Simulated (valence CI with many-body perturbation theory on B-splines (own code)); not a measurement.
**Which ion has this spectrum?**

A relativistic CI+MBPT calculation for an atom or ion with 72 electrons gives these levels (cm⁻¹):

| J | Parity | E | g |
| --- | --- | --- | --- |
| 0 | even | 0 |  |
| 1 | even | 281076 | 1.50 |
| 4 | even | 314962 | 1.06 |
| 2 | even | 322215 | 1.18 |
| 3 | even | 329772 | 1.10 |
| 2 | even | 584161 | 1.34 |
| 0 | even | 585647 |  |
| 4 | even | 595640 | 1.14 |
| 3 | even | 598284 | 1.20 |
| 5 | even | 610334 | 1.09 |
| 6 | even | 620575 | 1.07 |
| 1 | even | 621291 | 1.04 |
| 3 | even | 628296 | 1.05 |
| 4 | even | 633335 | 1.04 |

The energies are calculated, and their last digits are not significant.

Question: Which is it?
A. Rg39+
B. Hs36+
C. Mt37+
D. Cn40+

Answer: A. Rg39+, ground level (5d3/2^4) J=0.

The calculation behind this needed 92 s (wall time) on one thread of Intel Xeon at 2.3 GHz. The host was shared with other jobs, which can slow a run.
